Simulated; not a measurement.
Reactions of CH$_{4}$FInOS (`C[O][In]([F])[SH]`).

Computed with an electronic-structure code on PBE0-D4/def2-TZVP structures; ΔE is electronic, products minus reactants. CCSD(T)/CBS adds triple-zeta CCSD(T) − MP2 to the extrapolated MP2 energy (def2 sets, frozen cores). This one scheme is used for every species. Functionals use def2-TZVPP. Elements past krypton have def2 core potentials. For Br, Ge, In, Sn outer-core shells are correlated without core-valence functions, which leaves a few kJ/mol of doubt a bond. Scalar relativity is left out up to krypton. One conformer a species, not always the lowest.

```tsv
reaction	CCSD(T)/CBS(def2) (kcal/mol)
`C[O][In]([F])[SH]` + `NBBr` → `C[O][In]([NH2])[SH]` + `FBBr`	?
`C[O][In]([F])[SH]` + `OBF` → `[F][In]([F])[SH]` + `COBO`	-3.8
`C[O][In]([F])[SH]` + `N[CH2][SnH3]` → `CN[CH2][SnH3]` + `[OH][In]([F])[SH]`	-9.5
`C[O][In]([F])[SH]` + CH₄ → `C[O][In]([CH3])[F]` + H₂S	21.7
`C[O][In]([F])[SH]` + `[OH][GeH2][SH]` → `C[S][GeH2][OH]` + `[OH][In]([F])[SH]`	-11.3
`C[O][In]([F])[SH]` + `C#CCCl` → `C[O][In]([F])[Cl]` + `C#CCS`	?
`C[O][In]([F])[SH]` + `CC(C)[O][Al]([CH3])[F]` → `C[O][In]([SH])[O]C(C)C` + `[CH3][Al]([F])[F]`	-6.4
```

(1) Fill in the missing values. (Estimate.)

Largest T1 diagnostic: 0.016, for `[F][In]([F])[SH]`.

Answers

(1) The calculation gave: `C[O][In]([F])[SH]` + `NBBr` → `C[O][In]([NH2])[SH]` + `FBBr`: +10.6 kcal/mol; `C[O][In]([F])[SH]` + `C#CCCl` → `C[O][In]([F])[Cl]` + `C#CCS`: -6.8 kcal/mol.

Wall times of runs on species here (3 to 19 atoms): PBE0-D4/def2-TZVPP single point (21 runs), 0.25 to 31 s each on 2 to 4 threads, plus one NVIDIA H100 GPU for 2 of the runs; PBE0-D4/def2-TZVP vibrational analysis (16 runs), 1.7 s to 6.7 min each on 2 to 4 threads. They ran on various AMD EPYC, Arm Neoverse and Intel Xeon processors (where recorded). Some hosts and some GPUs were shared, and the program was a development build.
